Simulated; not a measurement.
Trend from Ac2+ to Lr2+: ionisation energy by Delta-SCF between NIST ground configurations, and size. Calculated with a radial shooting solver on a logarithmic mesh with Libxc functionals: scalar-relativistic Kohn-Sham, PBE, spin-unpolarised, spherical densities, finite nucleus; Fermi nuclear charge, rms radius of each element as measured or else 0.836 A^(1/3) + 0.57 fm.

species	configuration	IE (eV)	NIST (eV)	kind	outermost	<r> outermost (bohr)
Ac2+	[Rn] 7s1	17.522	17.44	semi-emp.	7s	3.70
Th2+	[Rn] 5f1 6d1	17.549	18.32	semi-emp.	6d	2.87
Pa2+	[Rn] 5f2 6d1	17.888	18.6	semi-emp.	6d	2.80
U2+	[Rn] 5f4	19.422	19.8	exp.	6p	1.84
Np2+	[Rn] 5f5	20.583	19.7	semi-emp.	6p	1.80
Pu2+	[Rn] 5f6	21.672	21.1	semi-emp.	6p	1.76
Am2+	[Rn] 5f7	22.702	21.7	semi-emp.	6p	1.73
Cm2+	[Rn] 5f8	23.681	20.1	semi-emp.	6p	1.70
Bk2+	[Rn] 5f9	24.614	21.6	semi-emp.	6p	1.67
Cf2+	[Rn] 5f10	25.507	22.4	semi-emp.	6p	1.65
Es2+	[Rn] 5f11	26.363	22.7	semi-emp.	6p	1.62
Fm2+	[Rn] 5f12	27.185	23.2	semi-emp.	6p	1.60
Md2+	[Rn] 5f13	27.974	24.3	semi-emp.	6p	1.57
No2+	[Rn] 5f14	28.733	25.8	semi-emp.	6p	1.55
Lr2+	[Rn] 5f14 7s1	21.845	21.80	theory	7s	2.99

Reference values: NIST Atomic Spectra Database (exp. = measured, semi-emp. = semi-empirical, theory = theoretical value adopted there). Spin polarisation and multiplet splitting are left out, so open shells lie too high by an amount that depends on their filling. Spin-orbit splitting is averaged out at the scalar-relativistic level.

Beside tabulated values, note that spin-unpolarised runs miss the spin-polarisation part of the exchange energy of open shells, and scalar-relativistic runs lack spin-orbit coupling.

Timing: 30 timed runs behind this took 0.11 to 0.14 s of wall time each (median 0.13 s), on one thread (processor not recorded).
